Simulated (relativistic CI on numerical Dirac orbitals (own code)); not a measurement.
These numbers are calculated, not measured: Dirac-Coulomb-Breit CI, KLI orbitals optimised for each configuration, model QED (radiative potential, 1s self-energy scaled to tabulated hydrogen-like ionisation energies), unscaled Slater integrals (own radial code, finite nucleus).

The strongest absorption lines from the ground level of an ion, among the configurations computed and to levels below about 485 eV (vacuum wavelength in nm, gf): 3.4114 (0.57), 3.4652 (2.3), 4.8260 (4.3), 4.8274 (3), 4.8303 (6.9), 6.0020 (1.2), 7.6581 (5.6), 7.8033 (2.8).

Which ion is it?
A. Fm³⁵⁺
B. Fm³³⁺
C. Fm³¹⁺
D. Bk³⁰⁺

B. Fm³³⁺ has 67 electrons and the ground level 4f14 5s2 5p5 2P°_3/2; the strongest line goes to 4f14 5s2 5p4 5d 2D_5/2. The pattern of lines fixes the number of electrons, and along that sequence the line energies rise steadily with the charge (about as its square where n changes within one kind of shell, about linearly where n is kept but much faster in heavy ions where fine structure, which grows about as Z⁴, sets the gap, and irregularly where shells cross), which fixes Z. Configurations outside the model, such as inner-shell arrays, can give stronger lines. At this charge energies of transitions that change n are usually good to better than 1 %, and those within a shell (Δn = 0) to a few per cent.

LS names give the leading component of a level, which can be under half, so a name can repeat, a term be missing and a line seem to break the LS rules.

The run behind this needed 2.2 s of wall time on one thread of Intel Xeon Platinum 8488C (Sapphire Rapids). The host was shared, so the time is rough.
